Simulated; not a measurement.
Relaxation of CH$_{3}$ClOSi (7 atoms, charge 0, multiplicity 1), to a largest force component of 0.02 eV/Å in at most 40 steps.

The calculation used RKS BHLYP-D4/STO-3G.

```xyz
7
Properties=species:S:1:pos:R:3:forces:R:3
C -0.268 0.288 -3.211 -0.06 3.86 -4.72
O -0.257 -0.428 -2.342 0.06 -3.85 4.75
Si 0.063 -0.003 0.992 -0.89 -0.58 -2.69
Cl 0.713 0.438 2.840 0.73 0.50 2.12
H -1.224 0.655 0.792 0.62 -0.34 0.06
H -0.074 -1.451 0.890 0.06 0.68 0.01
H 1.048 0.501 0.039 -0.52 -0.28 0.46
```

Q: Where does it end, and by what steps?

A: The run converged. The force dipped under the threshold on the way, but the program's further checks kept it going. Limits of this set-up: minimal basis. After 21 steps the energy has fallen by 0.285 eV; C1 moved furthest, 0.53 Å.

```tsv
step	energy less start (eV)	largest force component (eV/Å)	accepted
0	0.0000	4.755	yes
1	-0.1485	3.974	yes
2	-0.1903	3.520	yes
3	-0.2391	1.490	yes
4	-0.2543	0.114	yes
5	-0.2551	0.412	yes
6	-0.2607	0.592	yes
7	-0.2630	0.221	yes
8	-0.2643	0.100	yes
9	-0.2649	0.071	yes
10	-0.2677	1.268	yes
11	-0.1535	5.184	no
12	-0.2802	0.068	yes
13	-0.2830	0.133	yes
14	-0.2845	0.170	yes
15	-0.1650	4.808	no
16	-0.2851	0.005	yes
17	-0.2845	0.444	no
18	-0.2852	0.071	yes
19	-0.2853	0.111	yes
20	-0.2853	0.071	yes
21	-0.2854	0.001	yes
```

```xyz
7
Properties=species:S:1:pos:R:3
C -0.472 -0.188 -3.123
O -0.307 -0.127 -1.968
Si 0.130 0.052 0.851
Cl 0.455 0.187 2.918
H -1.093 0.743 0.576
H 0.039 -1.341 0.534
H 1.250 0.673 0.212
```

Run time: 40 s on 1 thread of Arm Neoverse V1, with other jobs on the host, peak memory 0.14 GiB.
